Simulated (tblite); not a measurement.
Species: C5H8F2O.
SMILES with atom numbers: `[F:1][C@@H:2]1[CH2:3][CH2:4][CH2:5][O:6][C@@H:7]1[F:8]` (hydrogens: H9 on C2; H10, H11 on C3; H12, H13 on C4; H14, H15 on C5; H16 on C7)

Computed with GFN2-xTB (tblite), gas phase: Langevin dynamics at 300 K from the optimised GFN2-xTB geometry, time step 0.5 fs, friction 0.01 fs⁻¹, 2000 steps. The instantaneous temperature is 2·E(kin)/(3Nk) with all 3N coordinates.

```csv
t (fs),T (K),E(pot) above start (eV),F1–C2 (Å),C2–C3 (Å),C3–C4 (Å),C4–C5 (Å),C5–O6 (Å),C2–H9 (Å)
0,244,0.000,1.374,1.523,1.528,1.527,1.428,1.098
25,146,0.267,1.390,1.525,1.539,1.499,1.416,1.172
50,204,0.329,1.356,1.524,1.525,1.493,1.444,1.197
75,183,0.386,1.399,1.549,1.504,1.497,1.428,1.121
100,185,0.396,1.376,1.558,1.512,1.524,1.452,1.036
125,265,0.273,1.369,1.513,1.508,1.518,1.507,1.076
150,226,0.289,1.360,1.548,1.566,1.506,1.428,1.148
175,172,0.308,1.356,1.554,1.549,1.533,1.411,1.152
200,193,0.463,1.380,1.480,1.555,1.557,1.405,1.109
225,242,0.449,1.384,1.505,1.544,1.524,1.462,1.094
250,256,0.563,1.432,1.454,1.541,1.506,1.440,1.109
275,366,0.454,1.388,1.457,1.551,1.522,1.431,1.127
300,290,0.596,1.338,1.542,1.575,1.523,1.445,1.123
325,285,0.609,1.327,1.609,1.516,1.510,1.432,1.120
350,330,0.582,1.392,1.584,1.505,1.572,1.443,1.110
375,264,0.369,1.391,1.523,1.550,1.568,1.417,1.073
400,230,0.385,1.380,1.491,1.554,1.519,1.420,1.085
425,284,0.372,1.396,1.523,1.520,1.467,1.476,1.126
450,206,0.580,1.352,1.543,1.557,1.510,1.455,1.113
475,251,0.518,1.369,1.506,1.598,1.563,1.367,1.079
500,334,0.424,1.396,1.554,1.481,1.513,1.443,1.070
525,252,0.563,1.355,1.496,1.456,1.501,1.496,1.110
550,348,0.593,1.335,1.599,1.589,1.510,1.443,1.087
575,285,0.685,1.377,1.641,1.591,1.484,1.393,1.067
600,249,0.714,1.351,1.550,1.488,1.478,1.470,1.099
625,372,0.533,1.345,1.578,1.504,1.549,1.495,1.121
650,314,0.685,1.402,1.600,1.547,1.516,1.393,1.090
675,395,0.471,1.380,1.510,1.518,1.492,1.434,1.080
700,410,0.590,1.370,1.513,1.498,1.543,1.540,1.114
725,308,0.641,1.344,1.531,1.544,1.533,1.389,1.134
750,224,0.577,1.357,1.602,1.566,1.547,1.410,1.113
775,310,0.608,1.376,1.524,1.550,1.529,1.446,1.093
800,373,0.433,1.422,1.526,1.569,1.482,1.428,1.052
825,275,0.714,1.405,1.555,1.575,1.529,1.409,1.079
850,237,0.570,1.352,1.510,1.519,1.535,1.458,1.114
875,250,0.471,1.341,1.579,1.545,1.517,1.411,1.122
900,214,0.518,1.396,1.574,1.583,1.491,1.422,1.093
925,288,0.419,1.385,1.490,1.523,1.492,1.471,1.072
950,222,0.565,1.404,1.516,1.508,1.526,1.475,1.089
975,404,0.358,1.382,1.520,1.520,1.572,1.420,1.137
1000,209,0.658,1.343,1.511,1.505,1.567,1.419,1.174
```

**Question.** From 500 fs on, how do temperature and potential energy compare with equipartition?

**Answer.** The mean temperature of these 21 frames is 299 K against the target 300 K, and the mean potential energy 0.56 eV against 42 × kT/2 = 0.54 eV for 42 classical harmonic modes. For 16 atoms in a canonical ensemble the temperature itself scatters by T·√(2/(3N)) = 61 K; here its standard deviation is 64 K. The whole run lasts only 10 friction times of 100 fs, so these averages carry a wide statistical error.

**Question.** How much do the listed bonds fluctuate from 500 fs on?

**Answer.** 
```json
{"bond": "F1–C2", "at the start (Å)": "1.374", "mean (Å)": "1.372", "standard deviation (Å)": "0.025"}
{"bond": "C2–C3", "at the start (Å)": "1.523", "mean (Å)": "1.547", "standard deviation (Å)": "0.040"}
{"bond": "C3–C4", "at the start (Å)": "1.528", "mean (Å)": "1.532", "standard deviation (Å)": "0.037"}
{"bond": "C4–C5", "at the start (Å)": "1.527", "mean (Å)": "1.519", "standard deviation (Å)": "0.027"}
{"bond": "C5–O6", "at the start (Å)": "1.428", "mean (Å)": "1.441", "standard deviation (Å)": "0.038"}
{"bond": "C2–H9", "at the start (Å)": "1.098", "mean (Å)": "1.100", "standard deviation (Å)": "0.027"}
```

The motion is classical and holds no zero-point motion.

The cost below is that of the whole dynamics run. Time: 36 s wall, 31 s CPU; peak memory 0.18 GiB. Hardware: one thread of an Intel Xeon at 2.50 GHz, on a shared host.
